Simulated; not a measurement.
All-electron atom: Rf III in [Rn] 5f14 7s2. Method: non-relativistic Kohn-Sham, exchange-only PBE, spin-polarised, spherical densities, point nucleus; relativity is left out, which matters for an element this heavy; computed with a radial shooting solver on a logarithmic mesh with Libxc functionals.

Radial electron density D(r) = 4 pi r^2 rho(r):

```
   r/bohr * D(r) (the largest magnitude, 197, reaches the edge; | marks zero)
0.0009066 | *
 0.001249 |  *
 0.001719 |     *
 0.002349 |         *
 0.003235 |              *
 0.004455 |                      *
 0.006086 |                             *
 0.008381 |                                   *
  0.01154 |                                     *
  0.01577 |                                   *
  0.02171 |                                   *
  0.02967 |                                            *
  0.04085 |                                                      *
  0.05626 |                                                   *
  0.07686 |                                               *
   0.1058 |                                                      *
   0.1458 |                                              *
   0.1991 |                                      *
   0.2742 |                                         *
   0.3777 |                     *
   0.5159 |               *
   0.7105 |              *
   0.9785 |       *
    1.337 |   *
    1.841 |*
    2.535 *
    3.463 *
    4.769 *
    6.568 *
    8.973 *
```

D(r) has 5 maxima, at r = 0.0110, 0.0450, 0.111, 0.251, 0.596 bohr, and minima at 0.0182, 0.0727, 0.188, 0.472 bohr, inside which lie 1.88, 11.43, 31.44, 62.07 electrons.

The calculation behind this took 0.49 s of wall time on one thread (processor not recorded).
